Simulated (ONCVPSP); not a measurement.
**Which change was made? (Eu, ONCV)**

```
Element                 : Eu
Generator               : ONCVPSP 4.0.1
Type                    : optimised norm-conserving Vanderbilt (ONCV)
Functional              : LDA (Perdew-Zunger)
Relativity              : scalar-relativistic
Frozen core             : [Kr] 4d10 4f6
Valence charge          : 11
Reference configuration : 5s2 5p6 5d1 6s1.75 (charge +0.25)
Partial waves           : 5s+6s: rc 2.05 bohr, ncon 3, nbas 6, qcut 7.7 1/bohr, 2 projectors; 5p: rc 2.45 bohr, ncon 5, nbas 8, qcut 6.1 1/bohr, 2 projectors, debl 2.5 Ha; 5d: rc 2.30 bohr, ncon 4, nbas 7, qcut 4.8 1/bohr, 2 projectors, debl 1.6 Ha
Local potential         : polynomial inside 1.90 bohr (lpopt 4, dvloc0 -1 Ha)
Core correction         : polynomial model core, fcfact 0.25
```

Cutoffs, loose and tight: the cutoffs (Ha) at which the residual kinetic energy of the hardest occupied pseudo-wave falls to 1 and 0.1 mHa per electron. They do not see the model core or the augmentation charge, which bear on the density cutoff. Test errors are all-electron minus pseudo excitation energies from the reference, over the configurations 5s2 5p6 5d1 6s2; 5s2 5p6 5d1 6s1; 5s2 5p6 5d1 6s0; 5s2 5p6 5d2 6s1; variants that change the core or the reference have their own tests.

The base gives: outcome: generated; cutoff, loose: 15 Ha; cutoff, tight: 18 Ha; bound ghosts: none; GHOST(+) flags above zero: s; largest test error (meV): -20.

Q: After one change the result is: outcome: failed: sratom123: lschfb convergence ERROR n,l,iter= 4 3 4. Which change was it?
A. s: qcut 11.6
B. s: qcut 8.2; p: qcut 6.5; d: qcut 5.1
C. core [Kr] 4d10, valence charge 17; reference 4f7 5s2 5p6 6s2; waves now 5s+6s: rc 2.40 bohr, ncon 3, nbas 7, qcut 4.2 1/bohr, 2 projectors; 5p: rc 1.65 bohr, ncon 5, nbas 9, qcut 4.1 1/bohr, 2 projectors, debl 1 Ha; d scattering state at 0.03 Ha: rc 1.85 bohr, ncon 4, nbas 7, qcut 4.3 1/bohr, 1 projector; 4f: rc 0.85 bohr, ncon 4, nbas 9, qcut 23.3 1/bohr, 3 projectors, debl 1 Ha; local potential polynomial inside 0.80 bohr (lpopt 5, dvloc0 0 Ha)

A: C. The others give: s: qcut 11.6 → outcome: failed: ERROR pspot: first pseudo wave function has node, program will stop | s: qcut 8.2; p: qcut 6.5; d: qcut 5.1 → outcome: failed: oncvpsp: lschvkbb ERROR 1 0 100.
